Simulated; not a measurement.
Program: an electronic-structure code. Geometries: PBE0-D4/def2-TZVP. ΔE: electronic, gas phase. CCSD(T)/CBS is the MP2 limit (def2-TZVPP, def2-QZVPP) plus CCSD(T) − MP2 in def2-TZVPP, frozen cores. DFT in def2-TZVPP. B3LYP here is the variant with VWN-RPA as its local correlation; programs differ in this. Each species was taken in one conformer, which may not be the lowest.

`Cc1cc(C)on1` + `[OH][Al]([Cl])[Cl]` → `C[O][Al]([Cl])[Cl]` + `Cc1ccno1`  (substitution at a C–C bond)

```
        level  ΔE (kJ/mol)
    revPBE-D4         78.5
     B3LYP-D4         73.0
         BLYP         68.3
MP2/CBS(def2)         85.7
```

What does CCSD(T)/CBS give? (An estimate is asked.)

The calculation gave: +80.2 kJ/mol. The listed levels differ from it by -1.7, -7.2, -11.9, 5.5 kJ/mol.

Largest T1 diagnostic among the species: 0.015.

At CCSD(T), def2-SVP lies −10.7 kJ/mol from the extrapolated value and def2-TZVPP −2.1 kJ/mol. In def2-TZVPP, CCSD(T) changes the Hartree–Fock value by +9.4 kJ/mol (the triples alone add +0.9 kJ/mol) and MP2 changes it by +14.9 kJ/mol. From BLYP to BHLYP (50 % exact exchange), in def2-TZVPP and without D4, ΔE moves by +4.2 kJ/mol.

CCSD(T)/CBS has its own doubt, a few kJ/mol and more with outer-core shells, so smaller differences from it don't rank the levels.

Wall times of runs on species here: PBE0-D4/def2-TZVP vibrational analysis (4 runs), 37 s to 2.6 min each. They ran on 2 to 4 threads of various AMD EPYC, Arm Neoverse and Intel Xeon processors, plus one NVIDIA H100 GPU for one of the runs. Shared hosts and GPUs; development build.
